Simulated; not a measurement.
Consider the formal exchange of groups at the Si–O bond: `F[SiH]([SiH3])O[SiH3]` + `FC[SiH2]F` → `F[SiH2]C(F)[SiH3]` + `O[SiH](F)[SiH3]`.

Gas-phase electronic energies from the program, PBE0-D4/def2-TZVP geometries. CCSD(T)/CBS is the MP2 limit (def2-TZVPP, def2-QZVPP) plus CCSD(T) − MP2 in def2-TZVPP, frozen cores. One conformer a species, not always the lowest.

`F[SiH]([SiH3])O[SiH3]`:

```xyz
12

F     1.102    2.060    0.701
Si    0.750    0.518    0.948
Si    1.806   -0.744   -0.725
O    -0.862    0.337    0.894
Si   -2.217    0.208   -0.022
H     1.191    0.197    2.327
H     1.466   -2.182   -0.548
H     3.281   -0.582   -0.631
H     1.350   -0.303   -2.070
H    -3.189   -0.641    0.707
H    -1.882   -0.423   -1.326
H    -2.794    1.554   -0.256
```

`FC[SiH2]F`:

Z-matrix (Å, degrees):
```
C
Si 1 1.881
F 1 1.389 2 111.3
H 1 1.097 2 109.9 3 -120.2
H 1 1.096 2 111.2 3 121.0
F 2 1.598 1 109.8 3 -69.4
H 2 1.485 1 108.3 3 172.6
H 2 1.481 1 110.8 3 50.0
```

`F[SiH2]C(F)[SiH3]`:

Z-matrix (Å, degrees):
```
Si
C 1 1.885
F 1 1.601 2 107.6
H 1 1.481 2 110.5 3 -118.3
H 1 1.482 2 110.5 3 118.5
Si 2 1.896 1 116.0 3 62.5
F 2 1.411 1 105.9 3 -176.2
H 2 1.098 1 109.2 3 -60.6
H 6 1.485 2 109.5 1 56.2
H 6 1.486 2 107.8 1 -63.3
H 6 1.484 2 109.7 1 176.7
```

`O[SiH](F)[SiH3]`:

Z-matrix (Å, degrees):
```
Si
F 1 1.603
Si 1 2.339 2 109.3
O 1 1.636 2 110.2 3 117.2
H 1 1.488 2 105.0 3 -123.8
H 3 1.487 1 109.5 2 -177.0
H 3 1.486 1 110.3 2 62.6
H 3 1.487 1 109.6 2 -57.8
H 4 0.959 1 118.9 2 71.5
```

```csv
species,CCSD(T)/CBS(def2) energy (Eh)
`F[SiH]([SiH3])O[SiH3]`,-1046.55730
`FC[SiH2]F`,-529.16787
`F[SiH2]C(F)[SiH3]`,-819.44312
`O[SiH](F)[SiH3]`,-756.23815
```

Work out ΔE.

ΔE = (-819.44312) + (-756.23815) − (-1046.55730) − (-529.16787) = 0.04390 Eh = +1.19 eV.

Largest T1 diagnostic among the species: 0.013.

In def2-TZVPP, CCSD(T) changes the Hartree–Fock value by −0.25 eV (the triples alone add −0.04 eV) and MP2 changes it by −0.23 eV. From PBE to PBE0 (25 % exact exchange), in def2-TZVPP and without D4, ΔE moves by +0.08 eV.

Wall times of runs on species here (8 to 12 atoms): PBE0-D4/def2-TZVPP single point (4 runs), 3.2 to 4.4 s each; MP2/def2-QZVPP single point (4 runs), 18 to 41 s each; PBE0-D4/def2-TZVP relaxation (4 runs), 22 s to 7.6 min each; CCSD(T)/def2-TZVPP single point (4 runs), 78 s to 4.6 min each; PBE0-D4/def2-TZVP vibrational analysis (3 runs), 1.7 to 5 min each. They ran on 2 to 4 threads of Arm Neoverse V1 (where recorded). Some hosts were shared, and the program was a development build.
